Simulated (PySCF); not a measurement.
**³³S shieldings along a series**

GIAO PBE0/pcSseg-1 on GFN2-xTB geometries (PySCF 2.14.0 with density-fitted response routines, gas phase, non-relativistic):

| SMILES | IAO charge (e) of S | σ(S) (ppm) |
| --- | --- | --- |
| CNc1cc(OC)sc1C | 0.244 | 351.2 |
| CNc1c(F)csc1C | 0.330 | 370.1 |
| CNc1ccsc1 | 0.334 | 316.1 |
| CNc1ccsc1NC | 0.275 | 337.6 |
| CNc1cnsc1C | 0.488 | 126.0 |
| CNc1ccsc1C | 0.313 | 295.2 |
| Cc1sccc1N | 0.310 | 296.1 |
| Cc1sccc1N[SiH3] | 0.314 | 294.4 |
| CNc1ccsc1C=O | 0.326 | 319.5 |
| CCc1sccc1NC | 0.311 | 302.3 |

(1) Fit σ(S) as a line in the IAO charge of S. How well does it hold?

(2) A further member, `CNc1ccsc1[SiH3]`, has x = 0.334. What does the line predict, and what does the calculation give?

Answers

(1) σ = 601.3 − 926.0 x, with x in e; correlation -0.88, rms deviation 29.5 ppm, largest 74.3 ppm at `CNc1c(F)csc1C`. A charge says how many electrons sit at the atom, not how easily they circulate, so such a line holds only within like compounds.

(2) The line gives 292.0 ppm; the calculation 277.7 ppm, a difference of -14.3 ppm, within the usual scatter of the fit.

Cost: 11 timed runs behind this (PBE0/pcSseg-1 NMR shielding; inputs of 14 to 21 atoms) needed 18 to 53 s of wall time each (median 39 s), on one thread of Arm Neoverse V1 or Arm Neoverse V2. The hosts were shared, so the times are rough.
